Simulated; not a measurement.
Reactions of `COCS[SiH3]`.

Program: an electronic-structure code. Geometries: PBE0-D4/def2-TZVP. ΔE: electronic, gas phase. CCSD(T)/CBS is the MP2 limit (def2-TZVPP, def2-QZVPP) plus CCSD(T) − MP2 in def2-TZVPP, frozen cores. This one scheme is used for every species. Functionals use def2-TZVPP. Elements past krypton have def2 core potentials. For Br, Ge, In, K, Te outer-core shells are correlated without core-valence functions, which leaves a few kJ/mol of doubt a bond. Scalar relativity is left out up to krypton. Each species was taken in one conformer, which may not be the lowest.

| reaction | PBE-D4 (kJ/mol) | CCSD(T)/CBS(def2) (kJ/mol) |
| --- | --- | --- |
| `COCS[SiH3]` + `[SiH3][GeH2][GeH2][SiH2][GeH3]` → `[SiH3][SiH2][GeH2][GeH2][SiH2][GeH3]` + `COCS` | 35 | 46 |
| `COCS[SiH3]` + `OC(O)O` → `OC(O)O[SiH3]` + `COCS` | -16 | -28 |
| `COCS[SiH3]` + H₂S → `COCS` + `[SiH3]S` | 3 | 3 |
| `COCS[SiH3]` + `[OH][In]([SH])[Br]` → `[SiH3][O][In]([SH])[Br]` + `COCS` | -25 | -45 |
| `COCS[SiH3]` + `[SH][K]` → `C[S][K]` + `OCS[SiH3]` | 6 | 9 |
| `COCS[SiH3]` + `CC[TeH]` → `CC[Te][SiH3]` + `COCS` | -4 | -4 |
| `COCS[SiH3]` + `N[Si](N)(O)O` → `N[Si](N)(O)O[SiH3]` + `COCS` | -35 | -49 |
| `COCS[SiH3]` + ethanol → `CCO[SiH3]` + `COCS` | -19 | -31 |
| `COCS[SiH3]` + `O=CO` → `COCOC=O` + `[SiH3]S` | 25 | 18 |
| `COCS[SiH3]` + `S[SiH2]S` → `CS[SiH2]S` + `OCS[SiH3]` | -30 | -28 |

Largest T1 diagnostic: 0.016, for `O=CO`.

Wall-clock times of runs on species here (3 to 20 atoms): PBE-D4/def2-TZVPP single point (23 runs), 0.2 to 5.5 s each on 2 to 6 threads, plus one NVIDIA H100 GPU for 3 of the runs; PBE0-D4/def2-TZVP vibrational analysis (15 runs), 2.9 s to 5.2 min each on 2 to 4 threads. They ran on various AMD EPYC and Arm Neoverse processors (where recorded). Some hosts and some GPUs were shared, and the program was a development build.
